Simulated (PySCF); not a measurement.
Match the calculated data to a structure.

All candidates are C8H10Si.

* 13C NMR: chemical shifts (computed TMS as zero) by class: 140.3 (1 C), 119.8 (1 C), 113.1 (1 C), 97.1 (1 C), 96.6 (1 C), 83.9 (1 C), 5.6 (1 C), -4.8 (1 C) ppm [GIAO PBE0/pcSseg-1]
* 1H NMR: chemical shifts (computed TMS as zero) by class: 6.11 (1 H), 6.09 (1 H), 4.55 (2 H), 2.18 (3 H), 0.32 (3 H) ppm [GIAO PBE0/pcSseg-1]
* Dipole: 1.48 D [PBE0/pcSseg-1]
* NMR, other nuclei: isotropic shieldings of nuclei other than C and H, by class: 418 (1 Si) ppm [GIAO PBE0/pcSseg-1]
* Rotational structure: rotational constants A, B, C: 1.977, 0.555, 0.438 GHz [GFN2-xTB]

Electronic properties: PySCF, gas phase, density fitting. Levels stand in brackets. Geometry: GFN2-xTB; no solvent, vibrations or thermal averaging. NMR classes are plain means over equivalent atoms (diastereotopic ones count apart unless rotation or inversion swaps them), as if these changed places fast.

Task: Which candidate is it?
A. `C(#CC1CC1)C1=CC[SiH2]1`
B. `C=C(C#CC)C#C[SiH2]C`
C. `C#C[Si@]1(CC=C)C=CC1`
D. `C=C(C)C#CC1=CC[SiH2]1`

Result: B. It is `C=C(C#CC)C#C[SiH2]C`. Numbering: `[CH2:1]=[C:2]([C:3]#[C:4][CH3:5])[C:6]#[C:7][SiH2:8][CH3:9]`. Its formula, C8H10Si, gives 5 degrees of unsaturation: 0 rings and 5 π bonds in the structure found. 8 carbons fall into 8 classes; from least to most shielded: terminal =CH2 carbon [C1] (140.3 ppm), fully substituted alkene carbon [C2] (119.8 ppm), alkyne carbon [C6] (113.1 ppm), alkyne carbon [C4] (97.1 ppm), alkyne carbon [C7] (96.6 ppm), alkyne carbon [C3] (83.9 ppm), propargylic carbon [C5] (5.6 ppm), Si-methyl carbon [C9] (-4.8 ppm). Hydrogen classes from least to most shielded: 1 H on a terminal =CH2 carbon, C1 (6.11 ppm), 1 H on a terminal =CH2 carbon, C1 (6.09 ppm), 2 H on an SiH2 silicon, Si8 (4.55 ppm), 3 H on a propargylic carbon, C5 (2.18 ppm), 3 H on an Si-methyl carbon, C9 (0.32 ppm). The other shieldings belong to: 418 ppm, SiH2 silicon [Si8]. By its constants the optimised geometry is an asymmetric top.

The others, at the same levels:
- `C(#CC1CC1)C1=CC[SiH2]1` fails: it has 7 carbon classes against 8; its computed 13C shifts are 162.5 (1 C), 135.3 (1 C), 107.6 (1 C), 80.9 (1 C), 18.5 (1 C), 12.2 (2 C), 3.7 (1 C) ppm, 1H shifts are 7.14 (1 H), 4.97 (2 H), 1.90 (2 H), 1.51 (1 H), 0.81 (2 H), 0.65 (2 H) ppm and rotational constant A is 4.277 GHz (against 1.977 GHz).
- `C=C(C)C#CC1=CC[SiH2]1` fails: its computed 13C shifts are 165.5 (1 C), 135.4 (1 C), 135.0 (1 C), 129.3 (1 C), 101.9 (1 C), 96.8 (1 C), 27.3 (1 C), 19.1 (1 C) ppm, 1H shifts are 7.26 (1 H), 5.60 (1 H), 5.58 (1 H), 5.07 (2 H), 2.01 (3 H), 1.96 (2 H) ppm and rotational constant A is 3.911 GHz (against 1.977 GHz).
- `C#C[Si@]1(CC=C)C=CC1` fails: its computed 13C shifts are 163.8 (1 C), 146.6 (1 C), 141.4 (1 C), 120.8 (1 C), 104.9 (1 C), 89.1 (1 C), 29.0 (1 C), 28.9 (1 C) ppm, 1H shifts are 7.46 (1 H), 6.40 (1 H), 6.06 (1 H), 5.37 (1 H), 5.27 (1 H), 2.17 (1 H), 2.09 (1 H), 2.03 (1 H), 2.02 (1 H), 1.96 (1 H) ppm and rotational constant A is 1.665 GHz (against 1.977 GHz).

Each candidate is one conformer, not necessarily the lowest. Dipoles, sizes and rotational constants follow the conformer. The torsions of the flexible species, by atom-mapped SMILES:
- `[CH:1]#[C:2][Si@:3]1([CH2:4][CH:5]=[CH2:6])[CH:7]=[CH:8][CH2:9]1`: C2–Si3–C4–C5 57°, Si3–C4–C5–C6 107°

Timing: 4 timed runs behind this (PBE0/pcSseg-1 NMR shielding; inputs of 19 atoms) needed 35 to 58 s of wall time each, on one thread of Arm Neoverse N1 or Arm Neoverse V2. The hosts were shared with other jobs, which can slow a run.
